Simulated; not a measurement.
Values are calculated unless marked as measured or tabulated.
Neutral californium inside a hard spherical wall (all orbitals vanish at R), configuration held at [Rn] 5f10 7s2 and not refilled when levels cross. Code: a radial shooting solver on a logarithmic mesh with Libxc functionals. Model: scalar-relativistic Kohn-Sham, r2SCAN, spin-unpolarised, spherical densities, finite nucleus; meta-GGA in the generalised Kohn-Sham scheme; Fermi nuclear charge, rms radius 5.84 fm (estimated from 0.836 A^(1/3) + 0.57 fm). Eigenvalues in eV, with the zero of energy where the potential of the charges vanishes at infinity; a dash marks a level that is unbound or too diffuse for the functional's potential to be trusted. A positive occupied level is held by the wall or, in an anion where self-interaction has pushed it up, behind a barrier. The pressure on the wall is -dE/dV.

| R (bohr) | E (hartree) | kinetic (hartree) | e(6s) | e(6p) | e(5f) | e(7s) | e(7p, empty) | e(6d, empty) | pressure (GPa) |
|---|---|---|---|---|---|---|---|---|---|
| free | -32916.8400 | 39793.050 | -57.488 | -25.066 | -4.122 | -4.053 | -0.624 | -0.575 | 0 |
| 20 | -32916.8400 | 39793.050 | -57.488 | -25.066 | -4.122 | -4.053 | -0.624 | -0.575 | < 0.0001 |
| 15 | -32916.8400 | 39793.051 | -57.486 | -25.065 | -4.120 | -4.052 | -0.615 | -0.573 | 0.000102 |
| 12 | -32916.8398 | 39793.054 | -57.466 | -25.044 | -4.100 | -4.036 | -0.549 | -0.548 | 0.00393 |
| 10 | -32916.8381 | 39793.070 | -57.365 | -24.945 | -4.002 | -3.957 | -0.308 | -0.438 | 0.0442 |
| 8 | -32916.8262 | 39793.161 | -56.931 | -24.518 | -3.577 | -3.564 | 0.634 | 0.024 | 0.493 |
| 6 | -32916.7431 | 39793.609 | -55.462 | -23.110 | -2.133 | -1.729 | 4.349 | 1.698 | 6.20 |
| 5 | -32916.5712 | 39794.393 | -53.746 | -21.526 | -0.414 | 1.279 | 9.823 | 3.881 | 26.8 |
| 4 | -32915.9844 | 39797.002 | -50.005 | -18.102 | 3.510 | 9.760 | 23.683 | 9.107 | 161 |
| 2.5 | -32907.7160 | 39830.964 | -24.948 | 9.811 | 31.972 | 87.915 | 127.10 | 50.941 | 6640 |
| 1.5 | -32821.8276 | 40127.447 | 131.38 | 210.46 | 161.30 | 549.47 | 655.04 | 310.83 | 285000 |

Time and hardware: 11 timed runs behind this needed 0.18 to 0.24 s of wall time each (median 0.22 s), on one thread (processor not recorded).
